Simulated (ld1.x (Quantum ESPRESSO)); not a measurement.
**Logarithmic derivatives: Fm, PAW**

```json
{"Element": "Fm", "Generator": "ld1.x (Quantum ESPRESSO) 7.5", "Type": "PAW", "Functional": "LDA (PZ)", "Relativity": "scalar-relativistic", "Frozen core": "[Xe] 4f14 5d10", "Valence charge": "22", "Reference configuration": "5f12 6s2 6p6 6d0 7s2 7p0", "Partial waves": "6s (bound): rcut 1.95, rcutus 2.40 bohr; 7s (bound): rcut 1.95, rcutus 2.40 bohr; 6p (bound): rcut 2.60, rcutus 3.15 bohr; 7p (bound, empty): rcut 2.60, rcutus 3.15 bohr; 6d (bound, empty): rcut 2.55, rcutus 3.25 bohr; 6d channel at 3.75 Ry: rcut 2.55, rcutus 3.25 bohr; 5f (bound): rcut 0.90, rcutus 1.05 bohr; 5f channel at -0.05 Ry: rcut 0.90, rcutus 1.05 bohr", "Local potential": "all-electron potential smoothed inside 2.20 bohr (lloc = -2)", "Core correction": "Bessel-smoothed model core, default radius (core density twice the valence density)", "Augmentation charge": "PSQ, inside the norm-conserving radii"}
```

The phase is arctan(r·u′/u) with u = r·R(r), unwrapped; energies in Ry, scanned from -6 to 5 Ry. A pole is an energy at which the radial function vanishes at the test radius. The pseudo phase is shifted by a multiple of π to meet the all-electron one at the reference energy, and phase errors are pseudo minus all-electron; the curves can meet again beyond the range given. Levels narrower than the energy grid can be missing from the lists of poles. n/a: not evaluated, since a narrow level or a reset projector energy made the automatic matching unsafe.

**Question.** For each channel, where are the poles, and over which energies does the pseudopotential scatter like the atom?

**Answer.**

| channel | radius (bohr) | reference energy (Ry) | poles, all-electron | poles, pseudo | unbroken range about the reference energy with phases within 0.05 rad | phase error 1 Ry above the reference energy (rad) |
| --- | --- | --- | --- | --- | --- | --- |
| s | 3.54 | -0.31 | 0.78 | 0.78 | n/a | n/a |
| p | 3.54 | -0.07 | -1.81, 2.11 | -1.81, 1.09 | below 0.2 | -0.226 |
| d | 3.54 | -0.05 | 0.47, 4.17 | 0.47, 4.17 | below 1.7 | -0.006 |
| f | 3.54 | -0.38 | -0.36, 2.68 | -0.36, 2.68 | below 4.4 | -0.000 |

Phases in the s channel:

```
E (Ry)  all-electron  pseudo
 -6.00         1.449   1.449
 -5.48         1.442   1.442
 -4.96         1.434   1.434
 -4.44         1.086   1.092
 -3.92        -1.725  -1.725
 -3.40        -1.740  -1.740
 -2.88        -1.759  -1.759
 -2.36        -1.786  -1.786
 -1.84        -1.830  -1.830
 -1.32        -1.914  -1.914
 -0.80        -2.162  -2.162
 -0.28        -3.688  -3.688
  0.24        -4.537  -4.537
  0.76        -4.708  -4.708
  1.28        -4.799  -4.799
  1.80        -4.889  -4.888
  2.32        -5.047  -5.042
  2.84        -5.647  -5.607
  3.36        -7.256  -7.224
  3.88        -7.620  -7.611
  4.40        -7.733  -7.728
  4.92        -7.790  -7.787
```

Time and hardware: the calculation behind this took 2.7 s (wall time) on one thread (processor not recorded).
